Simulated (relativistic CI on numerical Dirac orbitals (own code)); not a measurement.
## Slater and spin-orbit integrals, Hs²⁰⁺

Computed by Dirac-Coulomb-Breit CI, KLI orbitals optimised for each configuration, model QED, unscaled Slater integrals (own radial code, finite nucleus).

Slater integrals F^k, G^k are unscaled and averaged over j, outside the closed core [Kr] 4d10 4f14 5p6 5d10; ζ comes from projecting the Hamiltonian with its Breit term on Σ l·s of the shell.

- 5s2.5f8.6s2: F^2(5f,5f) = 147430, F^4(5f,5f) = 99794, F^6(5f,5f) = 74820, ζ(5f) = 12112 cm⁻¹; <r>(5f) = 0.6951, <r^2>(5f) = 0.5506 (bohr units).
- 5s2.5f10: F^2(5f,5f) = 146350, F^4(5f,5f) = 99023, F^6(5f,5f) = 74213, ζ(5f) = 11769 cm⁻¹; <r>(5f) = 0.7007, <r^2>(5f) = 0.5594 (bohr units).
- 5s2.5f9.6s: F^2(5f,5f) = 146880, F^4(5f,5f) = 99398, F^6(5f,5f) = 74508, ζ(5f) = 11940, G^3(5f,6s) = 58799 cm⁻¹; <r>(5f) = 0.6979, <r^2>(5f) = 0.5551, <r>(6s) = 0.9108, <r^2>(6s) = 0.919 (bohr units).

Averages of the first 8 configurations, taken without configuration mixing, which lowers the lowest level and can move excited configurations by several eV; other configurations of the list can lie among them:

```
  Configuration  Parity  States  Average energy above the lowest level (eV)
    5s2.5f8.6s2    even    3003                                        19.5
       5s2.5f10    even    1001                                        82.0
     5s2.5f9.6s     odd    4004                                        49.5
 5s2.5f7.6s2.7s     odd    6864                                       192.5
     5s2.5f9.7s     odd    4004                                       249.5
5s2.5f6.6s2.7s2    even    3003                                       374.6
    5s2.5f8.7s2    even    3003                                       425.8
     5s.5f10.6s    even    4004                                       688.0
```

Cost: the calculation behind this took 1.2 s on one thread (processor not recorded).
